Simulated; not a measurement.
One change: `O[Si]1(S)C[SiH2]1` becomes `O[SiH]1C[SiH2]1`.

PBE0-D4/def2-TZVP geometries, multiplicity 1. Each molecule was computed in one conformer, which needn't be the lowest.

```tsv
property	`O[Si]1(S)C[SiH2]1`
HOMO–LUMO gap (B3LYP/def2-TZVPP) / eV	5.85
zero-point energy (PBE0-D4/def2-TZVP) / kJ/mol	176.8
size of the dipole moment (ωB97M-V/def2-TZVPP) / D	0.76
size of the dipole moment (B3LYP/def2-TZVPP) / D	0.72
LUMO energy (PBE0/def2-TZVPP) / eV	-0.34
HOMO–LUMO gap (PBE0/def2-TZVPP) / eV	6.26
```

(1) What does the change do to each property? (An estimate is asked.)

## Answers

(1) The calculation gave: 
```csv
property,`O[SiH]1C[SiH2]1`,shift
HOMO–LUMO gap (B3LYP/def2-TZVPP) / eV,4.85,-1.00
zero-point energy (PBE0-D4/def2-TZVP) / kJ/mol,173.4,-3.4
size of the dipole moment (ωB97M-V/def2-TZVPP) / D,2.31,1.55
size of the dipole moment (B3LYP/def2-TZVPP) / D,2.28,1.56
LUMO energy (PBE0/def2-TZVPP) / eV,-0.98,-0.64
HOMO–LUMO gap (PBE0/def2-TZVPP) / eV,5.21,-1.05
```

With PBE0 the HOMO rises by 0.41 eV and the LUMO falls by 0.64 eV, so the gap narrows by about 1.05 eV. PBE moves the HOMO by 0.34 eV and ωB97M-V by 0.39 eV. The zero-point energy changes by -3.4 kJ/mol with -3 modes. Dipoles are sizes alone; their direction can turn.

B3LYP here is the variant with VWN-RPA as its local correlation; programs differ in this.

Wall times of runs on species here (10 to 11 atoms): PBE0-D4/def2-TZVPP single point (2 runs), 3.5 to 3.8 s each; B97M-V/def2-TZVPP single point (2 runs), 11 to 12 s each; PBE0-D4/def2-TZVP relaxation (2 runs), 34 s to 2.3 min each; PBE0-D4/def2-TZVP vibrational analysis (2 runs), 2.3 to 2.9 min each. They ran on 2 to 4 threads of Arm Neoverse V2. The hosts were shared, and the program was a development build.
